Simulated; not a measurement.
Cartesian coordinates (Å):
```xyz
82

Ga    -2.1575     0.6522    -0.8674
P     -3.4546    -0.7477     0.5739
P     -0.6858    -0.6884    -2.0809
P     -0.6760     2.0317     0.5719
Ga    -4.9583    -2.1669    -0.7952
Ga    -2.1151    -2.1205    -3.5223
Ga    -2.1423    -2.1434     1.8885
Ga     0.6553    -2.1592    -0.8664
Ga     0.6559     0.6556    -3.5454
Ga     0.6607     0.6596     1.8865
Ga     0.6288     3.4412    -0.8546
P     -3.4556    -3.4598    -2.0388
P     -0.7450    -3.4553     0.5750
P     -0.7108    -0.7089     3.2689
P      2.0339    -0.6761     0.5728
P      2.0858     2.0863    -2.0709
Ga    -2.1617    -4.9611    -0.7942
Ga     3.4413     0.6295    -0.8555
P     -6.1989    -3.5671     0.6828
P     -3.4753    -3.4807     3.3098
P      2.0727     2.0704     3.2946
P      2.1002     4.8007     0.6181
Ga    -4.8506    -4.8545    -3.4897
Ga    -5.0178    -5.0230     2.1016
Ga     3.3895     3.3887    -3.5906
Ga     3.4695     3.4683     1.9556
P     -3.5609    -6.2035     0.6837
P      4.8017     2.1024     0.6143
Ga    -7.7801    -4.9435    -0.6191
Ga     3.4062     6.2406    -0.7584
P     -6.1305    -6.1369    -1.8856
P      4.7640     4.7718    -1.9986
Ga    -4.9342    -7.7856    -0.6200
Ga     6.2363     3.4137    -0.7630
P      4.8451     4.8388     3.3994
P      4.8643     7.4572     0.8210
Ga     6.3692     6.3721     2.3257
P      7.4542     4.8775     0.8110
H     -3.0352     1.7283    -1.6132
H     -4.1606     0.0778     1.5128
H     -1.3832     2.8596     1.5079
H     -5.8717    -1.1200    -1.5442
H     -1.0676    -3.0545    -4.2567
H     -3.0474    -1.0747    -4.2609
H      1.7325    -3.0364    -1.6109
H      1.7355    -0.2476    -4.2698
H     -0.2494     1.7341    -4.2688
H     -0.2373     4.5293    -1.5933
H      0.0806    -4.1602     1.5147
H     -1.4221     0.1249     4.1901
H      0.1192    -1.4151     4.1971
H      2.8628    -1.3814     1.5092
H     -1.1140    -5.8740    -1.5426
H      4.5282    -0.2377    -1.5952
H     -6.9527    -2.7122     1.5531
H     -4.1065    -2.5850     4.2336
H     -2.5754    -4.1142     4.2279
H      1.3460     2.8849     4.2198
H      2.8872     1.3419     4.2181
H      1.3895     5.6389     1.5416
H     -3.8596    -5.8302    -4.2513
H     -5.8285    -3.8628    -4.2474
H     -5.7697    -5.7747     3.2655
H      4.5088     2.5132    -4.2801
H      2.5144     4.5013    -4.2910
H     -2.7054    -6.9562     1.5545
H      5.6430     1.3926     1.5358
H     -8.5786    -3.9068    -1.5128
H     -8.4989    -5.8733     0.4471
H      2.6037     7.3642    -1.5079
H     -6.9542    -6.9612    -2.7235
H      5.6382     5.6478    -2.7242
H     -3.8957    -8.5816    -1.5141
H     -5.8636    -8.5071     0.4449
H      7.3605     2.6151    -1.5155
H      4.0426     5.5650     4.3352
H      5.5797     4.0298     4.3225
H      4.1287     8.4062     1.6010
H      5.6841     8.3863     0.1045
H      7.2339     7.2372     3.3071
H      8.4177     4.1513     1.5813
H      8.3680     5.7076     0.0865
```
Charge 0, multiplicity 1.

Task: What is the computed vertical ionisation energy (Delta-SCF), HOMO–LUMO gap and LUMO (PBE-D3(BJ)/def2-SVP)?

Result: 
- vertical ionisation energy (Delta-SCF): 6.04 eV
- HOMO–LUMO gap: 1.36 eV
- LUMO: -3.24 eV
